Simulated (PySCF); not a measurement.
Someone meant to run B3LYP/3-21G in PySCF on C4H12Ge, charge +1, doublet, at a GFN2-xTB geometry (a state made from the parent by changing its charge; the spin is typed, not shown lowest).

Input for PySCF:
```python
from pyscf import gto, scf, dft

mol = gto.Mole()
mol.atom = '''
    Ge    1.220587    0.603514   -0.049335
    C    -0.200956   -0.463597    1.073594
    C    -1.431339   -0.740747    0.282943
    C    -1.305156   -1.849408   -0.741809
    C    -2.149528    0.490035   -0.244666
    H     2.483715    0.536203    0.746309
    H     1.240500   -0.182437   -1.332231
    H     0.660739    1.984513   -0.198040
    H    -0.358440    0.211866    1.915340
    H     0.327602   -1.362662    1.389131
    H    -2.107086   -1.150043    1.071728
    H    -0.711361   -1.502284   -1.592182
    H    -2.279388   -2.134615   -1.132880
    H    -0.821067   -2.730634   -0.327461
    H    -1.600340    0.885421   -1.104927
    H    -2.219877    1.268983    0.511655
    H    -3.151928    0.245530   -0.588106
'''
mol.basis = '3-21g'
mol.charge = 1
mol.spin = 1
mol.verbose = 3
mol.unit = 'Bohr'
mol.build()

mf = dft.UKS(mol)
mf.xc = 'b3lyp'
mf.kernel()
```

It wrote (shortened):

```
converged SCF energy = -2212.76394472112  <S^2> = 0.75101114  2S+1 = 2.0010109
```

Task: What went wrong, and how is it mended?

Result: unit='Bohr' was typed over coordinates in ångström. The run ends without an error, but with the wrong result: -2212.76394 Eh against -2225.43540 Eh for the correct input (12.67 Eh). Sign: nuclear repulsion 683.33 Eh in place of 361.60 Eh. Mend: drop the unit.
```diff
 mol.spin = 1
-mol.unit = 'Bohr'
 mol.build()
```
